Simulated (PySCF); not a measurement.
From one molecule to another.

First species: C3H10NP.
Bonds: C1–C2, C2–P3, P3–C4, P3–N5. Hydrogens: H6, H7, H8 on C1; H9, H10 on C2; H11, H12, H13 on C4; H14, H15 on N5.

Second species: 2,2,2-trifluoroethylhydrazine, C2H5F3N2.
SMILES: `NNCC(F)(F)F`

Levels: wB97X-D/def2-SVPD for dipole moment, HOMO energy, LUMO energy, HOMO–LUMO gap, static isotropic polarisability and electronic spatial extent ⟨r²⟩ about the centre of nuclear charge; TDDFT wB97X-D/def2-SVPD for lowest singlet excitation; TDA wB97X-D/def2-SVPD for lowest triplet excitation (Tamm–Dancoff); GFN2-xTB for rotational constant A and rotational constant C. Geometries: GFN2-xTB. Each species is one conformer at its optimised geometry, gas phase, non-relativistic unless stated; the electronic structure was computed with PySCF and density fitting.

Dipoles, sizes and rotational constants follow the conformer. The torsions of the flexible species, by atom-mapped SMILES:
- `[CH3:1][CH2:2][P:3]([CH3:4])[NH2:5]`: C1–C2–P3–C4 77°, H–N5–P3–C2 74°, H–N5–P3–C2 -168°
- `[NH2:1][NH:2][CH2:3][C:4]([F:5])([F:6])[F:7]`: N1–N2–C3–C4 -176°, N2–C3–C4–F5 -61°, H–N1–N2–C3 -75°, H–N1–N2–C3 45°

Task: Which has the higher rotational constant A?

Result: The first: 5.797 GHz against 5.131 GHz, a difference of 0.666 GHz.

Task: Which has the higher S1 energy?

Result: The second: 6.74 eV against 5.52 eV, a difference of 1.22 eV.

Task: Which has the higher HOMO energy?

Result: The first: -7.69 eV against -9.24 eV, a difference of 1.55 eV.

Task: Which of the two has the higher ⟨r²⟩, and by how much?

Result: The second: 818 bohr² against 641 bohr², a difference of 177 bohr².

Task: Which of the two has the higher rotational constant C, and by how much?

Result: The first: 2.210 GHz against 1.490 GHz, a difference of 0.720 GHz.

Task: Which has the higher HOMO–LUMO gap?

Result: The second: 11.38 eV against 10.06 eV, a difference of 1.32 eV.

Task: Which has the higher LUMO energy?

Result: The first: 2.37 eV against 2.14 eV, a difference of 0.23 eV.

Task: Which of the two has the higher dipole moment, and by how much?

Result: The second: 2.86 D against 0.49 D, a difference of 2.37 D.

On the first: The principal polarisabilities are 65.2, 73.5 and 80.9 au; their mean is the isotropic value. S1 lies 4.54 eV below the HOMO–LUMO gap; its leading configuration is HOMO→LUMO, weight 0.86.

On the second: The principal polarisabilities are 42.3, 44.7 and 53.5 au; their mean is the isotropic value. S1 lies 4.64 eV below the HOMO–LUMO gap; its leading configuration is HOMO→LUMO, weight 0.84.

Timing: of two timed runs behind this (TDDFT wB97X-D/def2-SVPD; inputs of 12 to 15 atoms), the shorter took 59 s of wall time and the longer 67 s, on one thread (processor not recorded).
